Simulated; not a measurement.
`C[N](C)[Mg][NH2]` + NH₃ → `[NH2][Mg][NH2]` + dimethylamine  (ligand exchange at a Mg–N bond)

Isolated molecules relaxed with PBE0-D4/def2-TZVP; ΔE leaves out vibrations. CBS: MP2 limit from def2 TZ/QZ plus the TZ coupled-cluster correction, frozen cores. This one scheme is used for every species. DFT in def2-TZVPP. For Mg outer-core shells are correlated without core-valence functions, which leaves a few kJ/mol of doubt a bond. One conformer a species, not always the lowest.

`C[N](C)[Mg][NH2]`:

Cartesian coordinates in Å:
```
C -1.209 0.761 -1.044
N -0.173 -0.051 -0.463
C 0.293 -1.029 -1.409
Mg 0.487 0.143 1.305
N 1.143 0.335 3.061
H -2.082 0.164 -1.362
H -0.863 1.305 -1.940
H -1.577 1.513 -0.337
H -0.512 -1.707 -1.743
H 1.083 -1.658 -0.984
H 0.707 -0.566 -2.322
H 0.790 -0.126 3.886
H 1.913 0.917 3.352
```

NH₃:

Cartesian coordinates in Å:
```
N -0.281 -0.011 -0.019
H 0.028 0.121 0.937
H 0.151 -0.862 -0.356
H 0.102 0.752 -0.562
```

`[NH2][Mg][NH2]`:

```xyz
7

N    -0.838   -1.156    1.232
Mg    0.000    0.000    0.000
N     0.838    1.156   -1.232
H    -0.378   -1.802    1.856
H    -1.830   -1.244    1.392
H     1.068    0.944   -2.192
H     1.141    2.102   -1.057
```

`CNC`:

Z-matrix (Å, degrees):
```
C
N 1 1.445
H 1 1.094 2 109.4
H 1 1.092 2 110.0 3 117.9
H 1 1.104 2 114.0 3 -120.2
C 2 1.445 1 112.8 3 65.3
H 2 1.011 1 109.8 3 -171.9
H 6 1.104 2 114.0 1 54.9
H 6 1.094 2 109.4 1 -65.3
H 6 1.092 2 110.0 1 176.8
```

```
             level  ΔE (kJ/mol)
       LDA (SPW92)        -10.8
         r2SCAN-D4        -12.8
           ωB97X-V        -15.6
         CAM-B3LYP        -18.4
RPA@PBE/def2-TZVPP         -8.2
      MP2/def2-SVP         -5.6
    MP2/def2-TZVPP         -9.7
    MP2/def2-QZVPP         -9.6
```

Q: What does CCSD(T)/CBS give? (Best estimate.)

A: Computed: -10.5 kJ/mol. The listed levels differ from it by -0.3, -2.3, -5.1, -7.9, 2.3, 4.9, 0.8, 0.9 kJ/mol.

Q: What do rigid-rotor, harmonic-oscillator terms from PBE0-D4/def2-TZVP frequencies (298.15 K, 1 bar) make of the CCSD(T)/CBS value? (Best estimate.)

A: The calculation gave: ΔZPE = +3.0 kJ/mol, ΔH = -9.6 kJ/mol, ΔS = 7 J/(mol·K), ΔG = -11.6 kJ/mol.

Largest T1 diagnostic among the species: 0.010.

At CCSD(T), def2-SVP lies +5.9 kJ/mol from the extrapolated value and def2-TZVPP +0.0 kJ/mol. From BLYP to BHLYP (50 % exact exchange), in def2-TZVPP and without D4, ΔE moves by −3.5 kJ/mol. Leaving LDA and LC-ωPBE aside and taking each functional with its dispersion term where it has one, the values, not all of them listed here, spread over 7.8 kJ/mol, from CAM-B3LYP-D4 to revPBE-D4.

CCSD(T)/CBS has its own doubt, a few kJ/mol and more with outer-core shells, so smaller differences from it don't rank the levels.

Wall times of runs on species here (4 to 13 atoms): revPBE-D4/def2-TZVPP single point (4 runs), 0.56 to 1.4 s each; PBE-D4/def2-TZVPP single point (4 runs), 1.1 to 1.8 s each; CAM-B3LYP-D4/def2-TZVPP single point (4 runs), 0.56 to 2.2 s each; wB97X-V/def2-TZVPP single point (4 runs), 1.9 to 4.9 s each; PBE0-D4/def2-TZVP relaxation (4 runs), 2.4 to 14 s each; PBE0-D4/def2-TZVP vibrational analysis (4 runs), 7.5 to 96 s each. They ran on 2 to 4 threads of AMD EPYC 7R13 or Intel Xeon 6975P-C (where recorded). Some hosts were shared, and the program was a development build.
